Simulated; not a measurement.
C2H11NSi, closed shell: at a first-order saddle point.

The input file, in.yaml:

```yaml
crystal:
  periodic: [false, false, false]
  atoms:
    - {symbol: Si, position_ang: [-0.984977, -0.050807, 0.838289]}
    - {symbol: N, position_ang: [-0.051326, -0.754395, -0.616945]}
    - {symbol: C, position_ang: [-0.284661, -0.114216, -1.909458]}
    - {symbol: H, position_ang: [-1.198438, 1.416262, 0.824118]}
    - {symbol: H, position_ang: [-2.338666, -0.539275, 0.346611]}
    - {symbol: H, position_ang: [-0.862898, -0.789662, 2.117858]}
    - {symbol: H, position_ang: [0.803307, -0.303037, 0.041238]}
    - {symbol: C, position_ang: [1.283411, 0.544041, 1.267301]}
    - {symbol: H, position_ang: [-0.098589, -1.767305, -0.673387]}
    - {symbol: H, position_ang: [-1.331423, -0.199317, -2.210655]}
    - {symbol: H, position_ang: [-0.034484, 0.945088, -1.819913]}
    - {symbol: H, position_ang: [0.348716, -0.554526, -2.680788]}
    - {symbol: H, position_ang: [2.036280, -0.184609, 1.597612]}
    - {symbol: H, position_ang: [0.910594, 1.023339, 2.176725]}
    - {symbol: H, position_ang: [1.803354, 1.328417, 0.701492]}
basis:
  gaussian: {orbitals: def2-TZVPP}
hamiltonian: {xc: pbe, dispersion: d4}
```

Command:

```bash
dft run in.yaml --threads 8 --pin off --events-out ev --progress --plain --max-ram 19148MiB
```

Output of the program:

```
Functional definition: PBE
  name "PBE"
  cite "Perdew, Burke & Ernzerhof, Phys. Rev. Lett. 77, 3865 (1996) doi:10.1103/PhysRevLett.77.3865"
  parent pbe
  parameter kappa = 0.804
  parameter beta = 0.06672455060314922
  exchange = pbe_x(kappa = kappa, mu = beta*pi^2/3)
  correlation = pbe_c(beta = beta)
1452 factors; their error is unknown
mean field evaluation 1: about -11594.8568 eV, gradient 8.6e1 eV
mean field evaluation 2: about -11554.5177 eV, gradient 1.4e2 eV
mean field evaluation 4: about -11611.0650 eV, gradient 1.1e1 eV
mean field evaluation 8: about -11611.3370 eV, gradient 1.1e-1 eV
mean field evaluation 16: about -11611.3020 eV, gradient 4.5e-4 eV
mean field -11611.30201320 eV, -426.7074785619 hartree, gradient 7.9e-5 eV, S^2 0.000000; 0 other end points of the search recorded, 0 dependent functions left out
reference -11611.30206139 eV, -426.7074803330 hartree; 22, 22 occupied and 267, 267 virtual orbitals, 1452 factors
Total energy: -11611.59063965 eV, -426.7180853884 hartree
```

Hardware: 8 CPU threads of an Arm Neoverse V2, shared host. Wall time about 1.1 s.
